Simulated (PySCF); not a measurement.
Order these species by their calculated properties.

Each SMILES stands for a single optimised conformer of the isolated species, non-relativistic unless stated. Electronic properties by PySCF.

Dipoles, sizes and rotational constants follow the conformer. The torsions of the flexible species, by atom-mapped SMILES:
- `[SiH3:1][N:2]([SiH3:3])[SiH2:4][C:5]([Cl:6])([Cl:7])[Cl:8]`: Si1–N2–Si4–C5 -76°, N2–Si4–C5–Cl6 58°
- `[CH3:1][CH2:2][O:3][Si@@H:4]([NH2:5])[SiH3:6]`: C1–C2–O3–Si4 -140°, C2–O3–Si4–N5 50°, H–N5–Si4–O3 47°, H–N5–Si4–O3 -177°
- `[N:1]#[C:2]/[CH:3]=[CH:4]\[C@H:5]([F:6])[SiH3:7]`: C3–C4–C5–F6 -160°
- `[CH2:1][c:2]1[cH:3][cH:4][cH:5][cH:6][c:7]1[OH:8]`: H–O8–C7–C6 180°
- `[H]/[C:1]=[CH:2]\[C:3]1=[CH:4][CH2:5][CH2:6][C:7]1=[O:8]`: C1–C2–C3–C4 0°
- `[CH3:1][O:2][C@H:3]([SiH3:4])[SiH2:5][NH2:6]`: C1–O2–C3–Si4 -87°, O2–C3–Si5–N6 -56°, H–N6–Si5–C3 178°, H–N6–Si5–C3 42°
- `[N:1]#[C:2][Si@@H:3]1[CH2:4][C@@H:5]1[CH2:6][F:7]`: C4–C5–C6–F7 -161°
- `[N:1]#[C:2]/[CH:3]=[CH:4]/[C@H:5]([F:6])[SiH3:7]`: C3–C4–C5–F6 14°
- `[CH3:1]/[C:2](=[CH:3]/[F:4])[SiH2:5][C:6]#[N:7]`: C1–C2–Si5–C6 30°

Problem. Rank by smallest rotational constant, lowest first (GFN2-xTB).
A. `[H]/[C]=C\C1=CCCC1=O` [radical]
B. `C[C@H]1C[C](Cl)C(Cl)=C1F` [radical]
C. `[SiH3]N([SiH3])[SiH2]C(Cl)(Cl)Cl`
D. `N#C/C=C\[C@H](F)[SiH3]`
E. `[CH2]C1=CC=CC=C1O` [radical]
F. `CO[C@H]([SiH3])[SiH2]N`
G. `CCO[Si@@H](N)[SiH3]`

Solution. C (0.453 GHz), B (0.624 GHz), G (1.013 GHz), F (1.077 GHz), D (1.147 GHz), A (1.242 GHz), E (1.368 GHz).

Problem. Rank by electronic spatial extent ⟨r²⟩ about the centre of nuclear charge, lowest first (wB97X-D/def2-SVPD at GFN2-xTB geometries).
A. `C/C([SiH3])=C(\F)C#N`
B. `N#C/C=C/[C@H](F)[SiH3]`
C. `N#C[Si@@H]1C[C@@H]1CF`
D. `N#C/C=C\[C@H](F)[SiH3]`

Solution. C (986 bohr²), A (1008 bohr²), D (1026 bohr²), B (1262 bohr²).

Problem. Rank by HOMO–LUMO gap, highest first (wB97X-D/def2-SVPD at GFN2-xTB geometries).
A. `C(=C(\C)[SiH2]C#N)/F`
B. `C/C(=C(/C#N)F)[SiH3]`
C. `N#C/C=C\[C@H](F)[SiH3]`
D. `N#C[Si@@H]1C[C@@H]1CF`

Solution. A (10.66 eV), D (10.03 eV), B (9.82 eV), C (9.60 eV).

Problem. Give the two extremes of that set in kcal/mol.

Solution. `N#C/C=C\[C@H](F)[SiH3]`: 221 kcal/mol; `C/C(=C/F)[SiH2]C#N`: 246 kcal/mol.

Problem. Rank by lowest singlet excitation, lowest first (TDDFT wB97X-D/def2-SVPD at GFN2-xTB geometries).
A. `C/C(=C/F)[SiH2]C#N`
B. `N#C[Si@@H]1C[C@@H]1CF`
C. `N#C/C=C\[C@H](F)[SiH3]`
D. `C/C([SiH3])=C(\F)C#N`

Solution. C (5.61 eV), B (5.84 eV), D (5.96 eV), A (6.67 eV).

Problem. Rank by dipole moment, lowest first (wB97X-D/def2-SVPD at GFN2-xTB geometries).
A. `N#C/C=C\[C@H](F)[SiH3]`
B. `N#C/C=C/[C@H](F)[SiH3]`
C. `N#C[Si@@H]1C[C@@H]1CF`
D. `C/C([SiH3])=C(\F)C#N`
E. `C/C(=C/F)[SiH2]C#N`

Solution. A (2.88 D), E (3.31 D), D (4.11 D), C (4.47 D), B (4.75 D).

Problem. Give the two extremes of that set in atomic units.

Solution. `N#C/C=C\[C@H](F)[SiH3]`: 1.13 au; `N#C/C=C/[C@H](F)[SiH3]`: 1.87 au.

Time and hardware: 11 timed runs behind this (inputs of 13 to 17 atoms) needed 24 s to 2.4 min of wall time each (median 64 s), on one thread of various Arm Neoverse processors. The hosts were shared with other jobs.
